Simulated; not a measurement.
All-electron atom: Pa+ in [Rn] 5f2 7s2. Method: scalar-relativistic Kohn-Sham, PBE, spin-polarised, spherical densities, finite nucleus; open shells are filled with parallel spins first (spin-orbit coupling, left out, can overturn this in heavy ions); Fermi nuclear charge, rms radius 5.6995 fm; computed with a radial shooting solver on a logarithmic mesh with Libxc functionals.

Unscreened Slater integrals over Kohn-Sham orbitals (cm^-1). They are taken over the spin-up orbitals.

| integral | value |
|---|---|
| F0(7s,7s) | 52826 |
| F0(7s,5f) | 65514 |
| G3(7s,5f) | 5553.5 |
| F0(7s,6p) | 64165 |
| G1(7s,6p) | 6575.9 |
| F0(7s,6s) | 65726 |
| G0(7s,6s) | 2839.9 |
| F0(5f,5f) | 131000 |
| F2(5f,5f) | 63709 |
| F4(5f,5f) | 40978 |
| F6(5f,5f) | 29846 |
| F0(5f,6p) | 115220 |
| F2(5f,6p) | 54196 |
| G2(5f,6p) | 40562 |
| G4(5f,6p) | 29161 |
| F0(5f,6s) | 130120 |
| G3(5f,6s) | 44318 |
| F0(6p,6p) | 107120 |
| F2(6p,6p) | 58625 |
| F0(6p,6s) | 116780 |
| G1(6p,6s) | 73075 |
| F0(6s,6s) | 130990 |

Derived for the open shells (J is the average intra-shell exchange parameter used in DFT+U). 5f: F4/F2 = 0.643, F6/F2 = 0.468, J = (286 F2 + 195 F4 + 250 F6)/6435 = 5233 cm^-1.

The run behind this took 0.27 s of wall time on one thread (processor not recorded).
